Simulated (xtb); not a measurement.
C₆H₈, singlet, at a GFN2-xTB geometry.

xtb was given this input:
```
$ xtb mol.xyz --gfn 0 --json

# file mol.xyz
14

C      0.33415403    -1.32094912     0.37025126
C      1.34641342    -0.52637671     0.03031447
C      1.12170147     0.88666805    -0.21546712
C     -0.11301375     1.35323081    -0.38684073
C     -1.29270643     0.42569228    -0.37438804
C     -1.04916727    -0.76755513     0.55007034
H      0.48430172    -2.36848684     0.58687686
H      2.35391142    -0.90435261    -0.06299487
H      1.98251912     1.53737759    -0.26231479
H     -0.30020542     2.39536091    -0.60068737
H     -1.45672544     0.07023329    -1.39983198
H     -2.19481983     0.95787436    -0.06778948
H     -1.79744996    -1.54065932     0.36728094
H     -1.15582054    -0.45160844     1.59581954
```

**Question.** Give the HOMO-LUMO gap at the level GFN0-xTB (xtb).

**Answer.** 3.27 eV

**Question.** Estimate the total energy that GFN0-xTB returns for this input.

**Answer.** -17.0669 Eh

**Question.** Give the partial charges in atom order at the level GFN0-xTB.

**Answer.** C1 -0.14, C2 -0.08, C3 -0.08, C4 -0.14, C5 -0.09, C6 -0.09, H7 0.09, H8 0.08, H9 0.08, H10 0.09, H11 0.08, H12 0.06, H13 0.06, H14 0.08
